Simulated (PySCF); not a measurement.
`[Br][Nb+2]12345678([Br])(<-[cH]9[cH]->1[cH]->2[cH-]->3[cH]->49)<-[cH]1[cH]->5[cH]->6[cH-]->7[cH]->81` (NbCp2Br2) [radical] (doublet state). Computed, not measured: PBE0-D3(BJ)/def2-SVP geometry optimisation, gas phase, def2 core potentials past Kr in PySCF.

```
atom  x, y, z in Å
Nb1    0.5310    0.0042   -0.0036
C2    -1.3499    0.1651    1.4044
C3    -0.4519    1.1913    1.7968
C4     0.6927    0.5593    2.3623
C5     0.5036   -0.8346    2.3070
C6    -0.7452   -1.0931    1.6885
H7    -2.3377    0.3145    0.9739
H8    -0.6046    2.2648    1.7029
H9     1.5840    1.0654    2.7252
H10    1.2265   -1.5850    2.6164
H11   -1.1689   -2.0776    1.4969
C12   -1.2324   -0.6202   -1.5112
C13   -0.0396   -1.1811   -2.0110
C14    0.8268   -0.1088   -2.3661
C15    0.1410    1.1103   -2.1291
C16   -1.1178    0.8014   -1.5774
H17   -2.0904   -1.1786   -1.1408
H18    0.2031   -2.2397   -2.0698
H19    1.8479   -0.2063   -2.7292
H20    0.5489    2.1069   -2.2802
H21   -1.8693    1.5247   -1.2651
Br22   2.3798    1.8025   -0.0043
Br23   2.3798   -1.7960   -0.0081
```

Task: Which two atoms are farthest apart?

Result: H10···H20, 6.17 Å; the next longest distance is 5.99 Å.

Task: Work out the bond lengths Nb1–C3, Nb1–C12, Nb1–C13, Nb1–C15, C3–H8, C4–C5, C15–C16 in bohr.

Result: For Nb1–C3 the difference vector is (-0.9829, 1.1871, 1.8004) Å, of length 2.3700 Å. 1 bohr = 0.529177 Å. Nb1–C3 4.479; Nb1–C12 4.540; Nb1–C13 4.535; Nb1–C15 4.588; C3–H8 2.057; C4–C5 2.660; C15–C16 2.662 bohr.

Task: How far apart are these pairs, which share no bond: C2···C5, C2···Br23, C3···C14, C5···H9, H10···C14, C14···H20, C15···H19?

Result: C2···C5 2.291 Å (2 bonds apart); C2···Br23 4.444 Å (2 bonds apart); C3···C14 4.545 Å (2 bonds apart); C5···H9 2.225 Å (2 bonds apart); H10···C14 5.212 Å (3 bonds apart); C14···H20 2.235 Å (2 bonds apart); C15···H19 2.238 Å (2 bonds apart).

Task: Where is the centre of mass (commonest isotopes), and what is the radius of gyration?

Result: Mass 380.821 u; centre at (1.021, 0.002, -0.004) Å; Rg = √(Σ m r²/M) = 2.142 Å. As Ia + Ib + Ic = 2 Σ m r², the three principal moments sum to 3495.9 u·Å².

Task: What is the repulsion energy of the bare nuclei, Σ ZA·ZB/RAB?

Result: 2507.95 Eh over 253 pairs, with full nuclear charges and distances in bohr; the largest single term is 294.43 Eh (Nb1 with Br22).

Task: What are the angles C4–Nb1–C12, C2–Nb1–Br23, C13–Nb1–C15, Nb1–C3–C2, Nb1–C15–C16?

Result: From the scalar product of the two bond vectors; for C4–Nb1–C12 it is -4.1986 Å² over 2.4355 × 2.4026 Å², cos θ = -0.7175. C4–Nb1–C12 135.9°; C2–Nb1–Br23 128.4°; C13–Nb1–C15 56.9°; Nb1–C3–C2 71.9°; Nb1–C15–C16 72.6°.

Task: Give the dihedral angles C3–Nb1–C15–C14, Br23–Nb1–C16–H21, C2–C3–C4–C5, Br23–Nb1–C4–C3.

Result: C3–Nb1–C15–C14 -176° (antiperiplanar); Br23–Nb1–C16–H21 173° (antiperiplanar); C2–C3–C4–C5 0° (synperiplanar); Br23–Nb1–C4–C3 -171° (antiperiplanar). Dihedral signs follow IUPAC: positive where, seen along the central bond, the front bond turns clockwise onto the rear one.

Not checked by PBE0-D3(BJ)/def2-SVP frequencies. ⟨S²⟩ = 0.756 (exact for a doublet: 0.75).

Time and hardware: the PBE0-D3(BJ)/def2-SVP geometry optimisation behind this (23 atoms in its input) took 68 min (wall time) on one thread of Arm Neoverse V2, with a peak memory of 2.2 GiB. The host was shared, so the time is rough.
